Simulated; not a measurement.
Q: The americium ion Am67+, configuration [Ar] 3d10. All-electron calculation, scalar-relativistic Kohn-Sham, r2SCAN, spin-polarised, spherical densities, finite nucleus; meta-GGA in the generalised Kohn-Sham scheme; Fermi nuclear charge, rms radius 5.9048 fm. Program: a radial shooting solver on a logarithmic mesh with Libxc functionals. Some entries of the table are withheld. Estimate them.

orbital  occ.  eigenvalue (eV)  <r> (bohr)
1s          2              (1)     0.01301
2s          2        -28153.37     0.05445
2p          6        -23912.58     0.05114
3s          2              (2)      0.1381
3p          6        -9003.599      0.1418
3d         10              (3)      0.1284
4s          0        -5096.580      0.2699
4p          0        -4643.008         (4)

A: 
(1) 1s eigenvalue (eV): -129990.3
(2) 3s eigenvalue (eV): -10194.38
(3) 3d eigenvalue (eV): -8067.957
(4) 4p <r> (bohr): 0.2819

Cost: the run behind this took 0.16 s of wall time on one thread (processor not recorded).
